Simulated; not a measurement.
The mendelevium ion Md92+, 9 electrons, occupied as [He] 2s2 2p5.

Method: non-relativistic Kohn-Sham, TPSS, spin-polarised, spherical densities, point nucleus; open shells are filled with parallel spins first (spin-orbit coupling, left out, can overturn this in heavy ions); meta-GGA in the generalised Kohn-Sham scheme; relativity is left out, which matters for an element this heavy; computed with a radial shooting solver on a logarithmic mesh with Libxc functionals.

Energy parts (Ry):
total: -36835.0616
kinetic: 36834.2942
electron-nucleus: -75065.4479
Hartree: 1706.3661
exchange-correlation: -310.2741

Orbitals (lengths in bohr, moments of r in powers of bohr; <r^-3> diverges for s and p1/2; r(max) is where P^2 peaks; r(90%) holds 90 % of the orbital's charge):
\begin{tabular}{lrrrrr}
orbital & occ. & eigenvalue (Ry) & r(max) & r(90%) & <r^-3> \\ \hline
1s up & 1 & -9720.280 & 0.009934 & 0.0265 & - \\
1s down & 1 & -9718.768 & 0.009934 & 0.0265 & - \\
2s up & 1 & -2280.498 & 0.05306 & 0.0933 & - \\
2s down & 1 & -2278.180 & 0.05308 & 0.0934 & - \\
2p up & 3 & -2247.104 & 0.04095 & 0.0826 & 39120 \\
2p down & 2 & -2244.269 & 0.04096 & 0.0827 & 39080 \\
\end{tabular}

The highest occupied level is 2p down at -30535 eV. The spin density at the nucleus is 21.88 e/bohr^3 (1s -40.02, 2s 61.91). The density falls to 0.001 e/bohr^3 at r = 0.24 bohr. Spin moment in Bohr magnetons: 1. Virial ratio -V/T = 2.00002. Summed over all electrons, <r^2> = 0.02532 bohr^2, which gives a Langevin (diamagnetic) susceptibility term of -0.0201 x 10^-6 cm^3/mol. For comparison, the ionisation energy in NIST's Atomic Spectra Database is 31500 eV (theoretical). In exact Kohn-Sham theory the highest level is minus the ionisation energy, but local and semilocal functionals leave it too shallow, through self-interaction and a potential that decays too fast; potentials with the right tail come closer.

The calculation behind this needed 0.05 s of wall time on one thread (processor not recorded).
